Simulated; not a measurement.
Consider the formal exchange of groups at the In–F bond: `[F][In]([F])[Cl]` + `CCCCC(C)(C)C` → `C[C](C)(C)[In]([F])[Cl]` + `CCCCF`.

Isolated molecules relaxed with PBE0-D4/def2-TZVP; ΔE leaves out vibrations. CCSD(T)/CBS is the MP2 limit (def2-TZVPP, def2-QZVPP) plus CCSD(T) − MP2 in def2-TZVPP, frozen cores. def2 core potentials past Kr. For In outer-core shells are correlated without core-valence functions, which leaves a few kJ/mol of doubt a bond. Each species was taken in one conformer, which may not be the lowest.

```tsv
species	CCSD(T)/CBS(def2) energy (Eh)
`[F][In]([F])[Cl]`	-849.27843
`CCCCC(C)(C)C`	-315.29028
`C[C](C)(C)[In]([F])[Cl]`	-907.11107
`CCCCF`	-257.42327
```

Q: Work out ΔE.

A: ΔE = (-907.11107) + (-257.42327) − (-849.27843) − (-315.29028) = 0.03437 Eh = +0.94 eV.

Largest T1 diagnostic among the species: 0.016.

From PBE to PBE0 (25 % exact exchange), in def2-TZVPP and without D4, ΔE moves by +0.08 eV. At CCSD(T), def2-SVP lies +0.10 eV from the extrapolated value and def2-TZVPP +0.00 eV.

Wall-clock times of runs on species here: PBE0-D4/def2-TZVP vibrational analysis (3 runs), 45 s to 3.5 min each. They ran on 2 to 4 threads of Arm Neoverse V1 (where recorded), plus one NVIDIA H100 GPU for one of the runs. Some shared hosts and GPUs; development build.
